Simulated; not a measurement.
Np3+, configuration [Rn] 5f4.

All-electron calculation, Dirac Kohn-Sham, B86b exchange with PBE correlation, spin-unpolarised, spherical densities, finite nucleus; open shells fill j = l - 1/2 first; Fermi nuclear charge, rms radius 5.7436 fm. Program: a radial shooting solver on a logarithmic mesh with Libxc functionals.

Energy parts (eV):
part                       energy
total                  -785334.18
kinetic                 965968.47
electron-nucleus      -2028378.77
Hartree                 290390.78
exchange-correlation    -13314.65

Orbitals (lengths in bohr, moments of r in powers of bohr):
| orbital | occ. | eigenvalue (eV) | <r> | <1/r> | <r^4> | <r^2> | small-component weight |
|---|---|---|---|---|---|---|---|
| 1s1/2 | 2 | -118766.4 | 0.01344 | 124.8 | 1.853e-07 | 0.0002542 | 1.31e-01 |
| 2s1/2 | 2 | -22293.02 | 0.05561 | 31.65 | 0.00002500 | 0.003737 | 3.08e-02 |
| 2p1/2 | 2 | -21528.83 | 0.04494 | 31.64 | 0.00001422 | 0.002565 | 3.10e-02 |
| 2p3/2 | 4 | -17489.63 | 0.05530 | 23.08 | 0.00002734 | 0.003729 | 2.61e-02 |
| 3s1/2 | 2 | -5665.204 | 0.1448 | 11.51 | 0.0008882 | 0.02417 | 1.06e-02 |
| 3p1/2 | 2 | -5312.160 | 0.1359 | 11.42 | 0.0007505 | 0.02167 | 1.06e-02 |
| 3p3/2 | 4 | -4378.883 | 0.1545 | 9.159 | 0.001208 | 0.02778 | 9.13e-03 |
| 3d3/2 | 4 | -3813.078 | 0.1332 | 9.062 | 0.0007626 | 0.02081 | 9.02e-03 |
| 3d5/2 | 6 | -3624.800 | 0.1387 | 8.610 | 0.0008735 | 0.02244 | 8.66e-03 |
| 4s1/2 | 2 | -1470.366 | 0.3146 | 4.934 | 0.01793 | 0.1118 | 3.86e-03 |
| 4p1/2 | 2 | -1309.680 | 0.3126 | 4.827 | 0.01818 | 0.1113 | 3.76e-03 |
| 4p3/2 | 4 | -1065.063 | 0.3493 | 4.050 | 0.02799 | 0.1386 | 3.21e-03 |
| 4d3/2 | 4 | -807.4588 | 0.3456 | 3.870 | 0.02921 | 0.1376 | 3.00e-03 |
| 4d5/2 | 6 | -762.6009 | 0.3566 | 3.712 | 0.03289 | 0.1463 | 2.86e-03 |
| 4f5/2 | 6 | -423.9502 | 0.3448 | 3.449 | 0.03448 | 0.1392 | 2.52e-03 |
| 4f7/2 | 8 | -412.1511 | 0.3502 | 3.389 | 0.03652 | 0.1434 | 2.47e-03 |
| 5s1/2 | 2 | -346.3091 | 0.6539 | 2.196 | 0.3204 | 0.4781 | 1.25e-03 |
| 5p1/2 | 2 | -283.2657 | 0.6792 | 2.085 | 0.3829 | 0.5181 | 1.16e-03 |
| 5p3/2 | 4 | -224.6721 | 0.7583 | 1.796 | 0.5951 | 0.6453 | 9.66e-04 |
| 5d3/2 | 4 | -131.9110 | 0.8470 | 1.574 | 1.003 | 0.8149 | 7.70e-04 |
| 5d5/2 | 6 | -123.1941 | 0.8750 | 1.514 | 1.144 | 0.8696 | 7.28e-04 |
| 5f5/2 | 4 | -27.2085 | 1.340 | 0.9896 | 9.526 | 2.176 | 3.36e-04 |
| 5f7/2 | 0 | -26.2129 | 1.374 | 0.9650 | 10.61 | 2.290 | 3.21e-04 |
| 6s1/2 | 2 | -72.3187 | 1.436 | 0.9282 | 7.548 | 2.302 | 3.07e-04 |
| 6p1/2 | 2 | -53.8625 | 1.594 | 0.8263 | 11.84 | 2.849 | 2.48e-04 |
| 6p3/2 | 4 | -44.0314 | 1.811 | 0.7107 | 19.70 | 3.674 | 1.92e-04 |
| 6d3/2 | 0 | -22.9412 | 2.465 | 0.5125 | 72.75 | 6.876 | 1.01e-04 |
| 6d5/2 | 0 | -22.0786 | 2.551 | 0.4938 | 82.92 | 7.355 | 9.47e-05 |
| 7s1/2 | 0 | -22.0919 | 3.237 | 0.3942 | 187.4 | 11.61 | 6.74e-05 |

The highest occupied level is 5f5/2 at -27.209 eV. The electron density at the nucleus is 6.757e+06 e/bohr^3. Summed over all electrons, <r^2> = 51.61 bohr^2, which gives a Langevin (diamagnetic) susceptibility term of -40.9 x 10^-6 cm^3/mol. The density falls to 0.001 e/bohr^3 at r = 3.57 bohr.

Run time: the calculation behind this took 0.27 s of wall time on one thread (processor not recorded).
